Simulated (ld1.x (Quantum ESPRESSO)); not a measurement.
# PBEsol ultrasoft dataset for boron (B), scalar-relativistic all-electron reference.

ld1.x (Quantum ESPRESSO) 7.5 input, shortened:

```
&input
   title='B', zed=5., rel=1, dft='PBESOL', iswitch=3,
   config='[He] 2s1.5 2p0 3d-2'
 /
 &inputp
   pseudotype=3, tm=.true., lloc=-2, rcloc=1.55,
   nlcc=.true.
 /
5
2S  1  0   1.50   0.00  0.75  0.95  0.0
2S  1  0   0.00   2.60  0.75  0.95  0.0
2P  2  1   0.00   0.00  1.45  1.75  0.0
2P  2  1   0.00   0.65  1.45  1.75  0.0
3D  3  2  -2.00  -0.10  1.70  1.85  0.0
 &test
   configts(1)='2s1.5 2p0'
 /
```

All-electron outer shells of the reference configuration (PBEsol, scalar-relativistic, ld1.x):

| shell | level (eV) | outermost node (bohr) | outermost maximum (bohr) |
| --- | --- | --- | --- |
| 2s | -25.23 | 0.46 | 1.42 |
| 2p | -19.10 | – | 1.34 |

Task: Is a potential produced?

Result: No. ld1.x (Quantum ESPRESSO) 7.5 stopped with "run_pseudo: Errors in PS-KS equation": the pseudo-atom solver did not find the valence states with the expected number of nodes, which is the usual sign of a ghost state. Before that it printed "Warning: n=1, l=0 expected 0 nodes, found 1".

Run time: the run behind this lasted 0.32 s of wall time on one thread (processor not recorded).
